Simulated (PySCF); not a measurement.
# Radial density of Pa⁸⁴⁺ (protactinium, charge +84)

r2SCAN0, [He] 2s2 2p3, high-spin 4S determinant. Computed with PySCF 2.14 in an even-tempered Gaussian basis (18 s from 73 bohr⁻², ratio 2.2; 13 p from 95 bohr⁻², ratio 2.2; 5 d from 350 bohr⁻², ratio 2.4; 5 f from 520 bohr⁻², ratio 2.4; 4 g from 780 bohr⁻², ratio 2.4), with scalar relativity by spin-free X2C-1e.

```tsv
r (bohr)	4πr²ρ (e/bohr)	4πr²(ρα − ρβ)
0.0118	111.5	9.5316
0.0199	74.72	27.7795
0.0334	84.39	51.5705
0.0562	78.50	43.3914
0.0945	17.44	9.4223
0.159	0.3437	0.2045
0.267	0.0001452	0.0001
```

Densities and radii are taken from the X2C orbitals without a picture-change correction, which distorts them close to the nucleus.

Spin-orbit coupling, which splits the p, d and f shells strongly at this Z, is absent. Spin-orbit coupling is strong in this species (close to jj coupling), so the high-spin LS determinant is a model state, not a physical level.
